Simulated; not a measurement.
Species: Sn III. Configuration: [Kr] 4d10 5s1.5 4f0.5 (fractional occupations, a model configuration).

Calculated with a radial shooting solver on a logarithmic mesh with Libxc functionals: Dirac Kohn-Sham, PBE, spin-unpolarised, spherical densities, finite nucleus; open shells are shared between the two j in proportion to 2j + 1; Fermi nuclear charge, rms radius 4.6519 fm.

Energy parts (eV):
total: -168102.882
kinetic: 176999.501
electron-nucleus: -407072.404
Hartree: 66450.680
exchange-correlation: -4480.659

Orbitals (lengths in bohr, moments of r in powers of bohr; r(max) is where P^2 peaks; r(90%) holds 90 % of the orbital's charge):
[
 {"orbital": "1s1/2", "occ.": "2", "eigenvalue (eV)": "-29014.40", "<r^2>": "0.001143", "r(90%)": "0.0522", "r(max)": "0.01877", "small-component weight": "3.37e-02"},
 {"orbital": "2s1/2", "occ.": "2", "eigenvalue (eV)": "-4396.569", "<r^2>": "0.01851", "r(90%)": "0.194", "r(max)": "0.1062", "small-component weight": "7.14e-03"},
 {"orbital": "2p1/2", "occ.": "2", "eigenvalue (eV)": "-4108.229", "<r^2>": "0.01376", "r(90%)": "0.173", "r(max)": "0.08180", "small-component weight": "7.16e-03"},
 {"orbital": "2p3/2", "occ.": "4", "eigenvalue (eV)": "-3877.588", "<r^2>": "0.01506", "r(90%)": "0.181", "r(max)": "0.08632", "small-component weight": "6.84e-03"},
 {"orbital": "3s1/2", "occ.": "2", "eigenvalue (eV)": "-865.2651", "<r^2>": "0.1316", "r(90%)": "0.499", "r(max)": "0.3077", "small-component weight": "2.06e-03"},
 {"orbital": "3p1/2", "occ.": "2", "eigenvalue (eV)": "-748.1161", "<r^2>": "0.1265", "r(90%)": "0.497", "r(max)": "0.2941", "small-component weight": "2.01e-03"},
 {"orbital": "3p3/2", "occ.": "4", "eigenvalue (eV)": "-705.9986", "<r^2>": "0.1350", "r(90%)": "0.512", "r(max)": "0.3044", "small-component weight": "1.92e-03"},
 {"orbital": "3d3/2", "occ.": "4", "eigenvalue (eV)": "-498.9498", "<r^2>": "0.1160", "r(90%)": "0.493", "r(max)": "0.2494", "small-component weight": "1.80e-03"},
 {"orbital": "3d5/2", "occ.": "6", "eigenvalue (eV)": "-490.2563", "<r^2>": "0.1185", "r(90%)": "0.498", "r(max)": "0.2523", "small-component weight": "1.78e-03"},
 {"orbital": "4s1/2", "occ.": "2", "eigenvalue (eV)": "-154.5462", "<r^2>": "0.7582", "r(90%)": "1.18", "r(max)": "0.7459", "small-component weight": "5.56e-04"},
 {"orbital": "4p1/2", "occ.": "2", "eigenvalue (eV)": "-115.5960", "<r^2>": "0.8553", "r(90%)": "1.27", "r(max)": "0.7720", "small-component weight": "4.95e-04"},
 {"orbital": "4p3/2", "occ.": "4", "eigenvalue (eV)": "-108.0226", "<r^2>": "0.9147", "r(90%)": "1.32", "r(max)": "0.7966", "small-component weight": "4.68e-04"},
 {"orbital": "4d3/2", "occ.": "4", "eigenvalue (eV)": "-47.0053", "<r^2>": "1.376", "r(90%)": "1.67", "r(max)": "0.8808", "small-component weight": "3.26e-04"},
 {"orbital": "4d5/2", "occ.": "6", "eigenvalue (eV)": "-45.9501", "<r^2>": "1.411", "r(90%)": "1.69", "r(max)": "0.8903", "small-component weight": "3.19e-04"},
 {"orbital": "4f5/2", "occ.": "0.214286", "eigenvalue (eV)": "-5.6319", "<r^2>": "39.14", "r(90%)": "8.76", "r(max)": "5.373", "small-component weight": "9.46e-06"},
 {"orbital": "4f7/2", "occ.": "0.285714", "eigenvalue (eV)": "-5.6313", "<r^2>": "39.16", "r(90%)": "8.76", "r(max)": "5.374", "small-component weight": "9.44e-06"},
 {"orbital": "5s1/2", "occ.": "1.5", "eigenvalue (eV)": "-28.3942", "<r^2>": "5.335", "r(90%)": "3.16", "r(max)": "1.921", "small-component weight": "9.04e-05"},
 {"orbital": "5p1/2", "occ.": "0", "eigenvalue (eV)": "-20.2898", "<r^2>": "7.371", "r(90%)": "3.74", "r(max)": "2.213", "small-component weight": "6.57e-05"},
 {"orbital": "5p3/2", "occ.": "0", "eigenvalue (eV)": "-19.5262", "<r^2>": "7.848", "r(90%)": "3.86", "r(max)": "2.289", "small-component weight": "6.22e-05"},
 {"orbital": "5d3/2", "occ.": "0", "eigenvalue (eV)": "-10.0180", "<r^2>": "18.47", "r(90%)": "5.99", "r(max)": "3.443", "small-component weight": "2.88e-05"},
 {"orbital": "5d5/2", "occ.": "0", "eigenvalue (eV)": "-9.9527", "<r^2>": "18.75", "r(90%)": "6.04", "r(max)": "3.474", "small-component weight": "2.85e-05"},
 {"orbital": "6s1/2", "occ.": "0", "eigenvalue (eV)": "-10.4125", "<r^2>": "27.86", "r(90%)": "7.06", "r(max)": "4.716", "small-component weight": "2.30e-05"}
]

The highest occupied level is 4f7/2 at -5.631 eV. The configuration is held as typed, so some empty levels lie below it. Summed over all electrons, <r^2> = 50.79 bohr^2, which gives a Langevin (diamagnetic) susceptibility term of -40.2 x 10^-6 cm^3/mol. The density falls to 0.001 e/bohr^3 at r = 3.74 bohr.

Time and hardware: the run behind this needed 0.15 s of wall time on one thread (processor not recorded).
